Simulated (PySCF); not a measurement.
The aim was a calculation of H$_{2}$Br$_{3}$NSi (SMILES N[Si](Br)(Br)Br), singlet, at a GFN2-xTB geometry with CASSCF(10,8)/STO-3G in PySCF.

The PySCF input:
```python
from pyscf import gto, scf, mcscf
import numpy

mol = gto.M(
    atom='''
N     2.076219   -0.629847   -0.260812
Si    0.462694   -0.145695   -0.036686
Br   -0.777493   -1.367160   -1.394915
Br    0.348019    1.996599   -0.558465
Br   -0.318898   -0.397826    2.028951
H     2.333643   -1.597698   -0.344018
H     2.848121   -0.060103    0.038329
''',
    basis='sto-3g',
    charge=0,
    spin=0,
    verbose=3,
)

mf = scf.RHF(mol)
mf.kernel()
mc = mcscf.CASSCF(mf, 8, 10)
mc.fix_spin_(ss=0.0)
mc.max_cycle_macro = 1
mc.kernel()
occ = numpy.linalg.eigvalsh(mc.fcisolver.make_rdm1(mc.ci, mc.ncas, mc.nelecas))[::-1]
ss = mc.fcisolver.spin_square(mc.ci, mc.ncas, mc.nelecas)[0]
print('natural occupations', occ.round(4), ' <S^2>', round(ss, 4))
```

It wrote (shortened):

```
converged SCF energy = -7974.67583258294
CASSCF energy = -7974.68469564441
CASCI E = -7974.68469564441  E(CI) = -14.5923289476932  S^2 = 0.0000000
natural occupations [1.9994e+00 1.9990e+00 1.9986e+00 1.9972e+00 1.9876e+00 1.3300e-02
 3.0000e-03 1.8000e-03]  <S^2> 0.0
```

Task: Diagnose this run.

Result: max_cycle_macro is too small. The CASSCF stops unconverged after one macro iteration, at -7974.68470 Eh. The lines shown don't flag this ("converged" refers to the RHF step only), so check `mc.converged`. Mend: leave the default.
```diff
 mc.fix_spin_(ss=0.0)
-mc.max_cycle_macro = 1
 mc.kernel()
```
The mended run converges to -7974.71297 Eh.
